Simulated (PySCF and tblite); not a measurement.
Results of a calculation; reference values are marked as such.
5 regioisomers of C5H6BrNS:

| isomer | SMILES |
| --- | --- |
| A | [CH3:1][CH2:2][c:3]1[cH:4][c:5]([Br:6])[n:7][s:8]1 |
| B | [CH3:1][CH2:2][c:3]1[cH:4][c:5]([Br:6])[s:7][n:8]1 |
| C | [CH3:1][CH2:2][c:3]1[n:4][s:5][cH:6][c:7]1[Br:8] |
| D | [CH3:1][CH2:2][c:3]1[cH:4][s:5][n:6][c:7]1[Br:8] |
| E | [CH3:1][CH2:2][c:3]1[s:4][n:5][cH:6][c:7]1[Br:8] |

Each isomer is a Boltzmann average at 298.15 K over at most 3 conformers: GFN2-xTB geometries, energies PBE0/pcSseg-1 (D3(BJ) added where defined), GFN2-xTB thermal terms. Programs: PySCF with density fitting and tblite.

**Question.** Rank the isomers by free energy at 298.15 K.

**Answer.** 
```tsv
isomer	ΔG (kcal/mol)	ΔE, lowest conformer	conformers	largest weight %	rms dipole (D)
C	0.0	0.0	2	56	0.99
D	0.6	0.4	2	63	3.29
A	0.7	0.6	1	100	3.91
E	0.8	0.6	1	100	2.22
B	2.4	2.3	1	100	1.86
```

The search found a single conformer for at least one isomer; other rotamers may be missing.

Cost: the calculation behind this (14 atoms in its input) needed 3.7 min of wall time on one thread of AMD EPYC 7R43, with a peak memory of 1 GiB. The host was shared with other jobs.
